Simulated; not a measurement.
Frontier orbitals of C2HFZn (`C#[C][Zn][F]`).

Charge 0, multiplicity 1. For Zn the d shell is correlated and the shells below it are frozen. Scalar relativity is left out up to krypton. The structure was optimised at the PBE0-D4/def2-TZVP level. Basis def2-TZVPP.

| functional | HOMO (eV) | LUMO (eV) | gap (eV) |
| --- | --- | --- | --- |
| PBE | -7.29 | -1.66 | 5.63 |
| revPBE | -7.20 | -1.56 | 5.64 |
| r2SCAN | -7.51 | -1.40 | 6.11 |
| PBE0 | -8.49 | -0.82 | 7.67 |
| r2SCANh | -7.97 | -1.09 | 6.88 |
| r2SCAN0 | -8.65 | -0.66 | 7.99 |
| ωB97M-V | -10.76 | 0.77 | 11.53 |
| HF | -11.07 | 1.79 | 12.86 |

A quarter of exact exchange (PBE0) shifts PBE's HOMO by −1.21 eV and its LUMO by +0.85 eV; full exchange at long range (ωB97M-V) shifts them by −3.48 and +2.43 eV. The gap opens from 5.63 to 11.53 eV, since occupied levels lose self-interaction and empty ones feel all the electrons. A positive LUMO is unbound and depends on the basis.

Wall-clock times of runs on this molecule (5 atoms): PBE0-D4/def2-TZVPP single point, 2.5 s; B97M-V/def2-TZVPP single point, 9 s; PBE0-D4/def2-TZVP relaxation, 18 s; PBE0-D4/def2-TZVP vibrational analysis, 67 s. They ran on 2 threads of Arm Neoverse V1. The hosts were shared, and the program was a development build.
